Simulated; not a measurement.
## CH2BFIn: where a starting geometry ends

The starting geometry of this gas-phase doublet was optimised with GFN2-xTB.

| atom | x (Å) | y (Å) | z (Å) |
| --- | --- | --- | --- |
| C | 0.5788 | -0.6698 | -0.5672 |
| B | 0.3858 | -0.9414 | 0.7499 |
| F | -3.2591 | -0.6998 | -0.1013 |
| In | -1.7580 | -0.4626 | -1.4909 |
| H | 0.2151 | -1.1651 | 1.8600 |
| H | 1.1381 | -0.4948 | -1.4612 |

**Question.** Where would you expect an optimisation with r2SCAN-D4/def2-SVP to take it?

**Answer.** A new bond forms, giving a structure given below by its coordinates. Distances that change by over a tenth: B2–In4 (3.14 → 2.74 Å). Contacts that close: C1–In4 (2.52 → 2.22 Å).

The energy falls by 0.38 eV over 10 steps:

```
step  E − E(last) (eV)
   1             0.377
   2             0.054
   3             0.022
   4             0.009
   5             0.005
   6             0.001
   7             0.001
   8             0.000
   9             0.000
  10             0.000
```

Final geometry (Å):

```csv
atom,x (Å),y (Å),z (Å)
C,0.5141,-0.6525,-0.6655
B,0.2483,-0.9163,0.6486
F,-2.9580,-0.7508,0.0803
In,-1.5921,-0.4836,-1.3341
H,-0.1011,-1.1372,1.7590
H,1.1896,-0.4931,-1.4991
```

Frequencies at the end are all real (lowest 70 cm⁻¹). Open shells are spin-unrestricted. Atoms past krypton carry core potentials, without spin–orbit terms. Run with an electronic-structure code, 2 min on 1 thread of Intel(R) Xeon(R) Processor @ 2.50GHz (Skylake/Cascade Lake) (shared host).
